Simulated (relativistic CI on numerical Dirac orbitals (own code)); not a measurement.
# Db2+: what numerical and physical settings do to a radial Dirac CI calculation

Reference input:

```
atom Db  Z=105  charge=2  electrons=103
nucleus A=268  rms_radius_fm=5.9599
hamiltonian dirac-coulomb  breit=on  qed=on  c_scale=1
orbitals kli  potential=per-configuration
slater_scale 1
correlation none
mixing on
grid step=0.0125 r_max=107.9
scf mixing=0.4 start=green max_iterations=150 tolerance=2e-08 node_fill=0.05
configurations
  [Rn] 5f14 6d2 7s
  [Rn] 5f14 6d 7s2
  [Rn] 5f14 6d3
end
```

Computed lowest total energy -39591.22688 Ha, first excitation 4097.0 cm⁻¹, 41 SCF steps. Runs with settings changed; * marks those that are bad on purpose:

```csv
Changed,Outcome,Lowest level,ΔE (Ha),First excitation (cm⁻¹),SCF steps,Message
Slater scale 0.6,converged,6d 7s2 2D_3/2,0.0224,3308.3,41,
node fill of the KLI weights 0.5,converged,6d2 7s 4F_3/2,0.0422,4330.3,40,
end of the grid at 53.95 bohr,converged,6d 7s2 2D_3/2,-2.91e-11,4097.0,41,
grid step 0.03,converged,6d 7s2 2D_3/2,0.000685,4097.0,39,
SCF tolerance 1e-14 *,not converged,,,,81,SCF of 1s2 2s2 2p6 3s2 3p6 3d10 4s2 4p6 4d10 4f14 5s2 5p6 5d10 5f14 6s2 6p6 6d2 7s did not converge
end of the grid at 3.24 bohr *,not converged,,,,32,SCF of 1s2 2s2 2p6 3s2 3p6 3d10 4s2 4p6 4d10 4f14 5s2 5p6 5d10 5f14 6s2 6p6 6d2 7s stopped: an orbital could not be found
```

With so few configurations and no correlation the model can put configurations in the wrong order; the tabulated ground configuration is [Rn] 5f14 6d2 7s.
